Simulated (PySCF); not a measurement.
# AtI⁺: frontier orbitals

UHF at R = 2.703 Å; basis At def2-SVP with ECP60, I def2-SVP with ECP28; scalar-relativistic core potentials; PySCF 2.14. State: ²Π (doublet), unpaired electrons π ↑. Only the outer orbitals are listed, counted within each symmetry, core potentials removing the inner ones.

```tsv
spin	orbital	occ.	ε (eV)	on At (%)	main shells (%)
α	7σ	1	-34.84	89	88 At s, 10 I s
α	8σ	1	-29.89	15	85 I s, 11 At s
α	5π	1	-19.04	84	84 At p, 16 I p
α	9σ	1	-18.96	60	58 At p, 35 I p
α	5π	1	-18.00	70	70 At p, 30 I p
α	6π	1	-16.26	17	83 I p, 16 At p
α	6π	1	-15.68	31	69 I p, 30 At p
α	10σ	0	-6.48	40	60 I p, 38 At p
α	11σ	0	3.83	73	41 At s, 31 At d, 13 I s
α	7π	0	4.54	74	73 At d, 24 I d
β	7σ	1	-33.15	73	71 At s, 24 I s
β	8σ	1	-29.24	29	71 I s, 26 At s
β	9σ	1	-18.61	50	47 At p, 45 I p
β	5π	1	-17.65	59	58 At p, 41 I p
β	5π	1	-16.19	16	84 I p, 14 At p
β	6π	1	-15.42	42	58 I p, 41 At p
β	6π	0	-8.13	85	85 At p, 15 I p
β	10σ	0	-6.24	51	49 At p, 48 I p
β	11σ	0	4.29	63	35 At s, 26 At d, 20 I s
```

Task: Which are the highest filled and the lowest empty level, where do they sit, and how wide is the gap?

Result: Highest filled β 6π at -15.42 eV (in %: 58 I p, 41 At p); lowest empty β 6π at -8.13 eV (in %: 85 At p, 15 I p); the gap at UHF is 7.29 eV. Both belong to one degenerate shell, split only by its one-sided filling, so this is no excitation gap.

The bond order (Mayer) is 1.25. The ⟨S²⟩ is 0.769 and the charge on At (Mulliken, basis-dependent) is 0.68. The charge on At (Löwdin, basis-dependent) is 0.70 and the dipole moment (positive dipole points towards I; it is taken about the centre of mass and depends on that origin) is -1.09 D. The polarisability along the bond is 98.7 bohr³. The polarisability across the bond is 31.0 bohr³.

Spin–orbit coupling is left out, which matters for elements this heavy, above all for dissociation energies. The state was picked by a PBE0 search and need not be the measured ground state.
